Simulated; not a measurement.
PBE exchange is replaced step by step with exact exchange (0 % is PBE, 25 % PBE0; no dispersion term), basis def2-SVP. System: trans-MnBr2(acac)2 (C10H14Br2MnO4). Total charge 0; quartet. Geometry: PBE-D4/def2-SVP.

Geometry of the quartet:

```xyz
31

Mn   -0.0031   -0.0006   -0.0006
Br    2.3483   -0.5185    0.0242
Br   -2.3582    0.5147   -0.0250
O    -0.0426   -0.1000    1.9081
C    -0.2738   -1.1300    2.6371
C    -0.2304   -0.8668    4.1193
C    -0.5495   -2.4186    2.1374
C    -0.6024   -2.7152    0.7605
C    -0.9059   -4.1098    0.2800
O    -0.4074   -1.8612   -0.1767
H    -0.4465   -1.7722    4.7141
H     0.7713   -0.4751    4.3899
H    -0.9636   -0.0731    4.3686
H    -0.7318   -3.2290    2.8539
H    -1.0617   -4.8176    1.1137
H    -0.0715   -4.4646   -0.3584
H    -1.8113   -4.0838   -0.3599
O     0.0404    0.1012   -1.9099
C     0.2750    1.1311   -2.6385
C     0.2345    0.8690   -4.1209
C     0.5528    2.4187   -2.1375
C     0.6026    2.7143   -0.7605
C     0.9032    4.1088   -0.2777
O     0.4044    1.8592    0.1754
H     0.4296    1.7797   -4.7148
H     0.9857    0.0930   -4.3732
H    -0.7583    0.4544   -4.3894
H     0.7389    3.2291   -2.8531
H     1.0709    4.8155   -1.1099
H     1.7997    4.0824    0.3746
H     0.0605    4.4652    0.3491
```

At PBE0-D4/def2-SVP, PBE with 35 % exact exchange/def2-SVP, PBE with 50 % exact exchange/def2-SVP the charge 0 quartet is spin-contaminated (final ⟨S²⟩ up to 4.11, 3.75 for a pure state).

HOMO and LUMO are taken over both spins.

```csv
exact exchange (%),HOMO (eV),LUMO (eV),gap (eV),⟨S²⟩
0,-5.62,-4.20,1.42,3.813
5,-5.85,-4.00,1.86,3.827
10,-6.10,-3.83,2.27,3.844
15,-6.35,-3.83,2.52,3.865
25,-6.82,-3.86,2.96,3.920
35,-7.21,-3.89,3.32,3.991
50,-7.76,-3.95,3.81,4.110
```

Cost: 7 timed runs behind this (inputs of 31 atoms) needed 14 to 22 s of wall time each (median 19 s), on one NVIDIA H100 GPU, with 2 threads of AMD EPYC 7R13. Among them: PBE-D4/def2-SVP single point, 14 s; PBE0-D4/def2-SVP single point, 17 s. Launch command: `dft run in.yaml --threads 2 --pin off --events-out ev --progress --plain --max-ram 32768MiB --backend cuda --devices 0, --max-vram 18GiB`. This isn't a like-for-like benchmark. The hosts and some GPUs were shared, and the program was a development build.
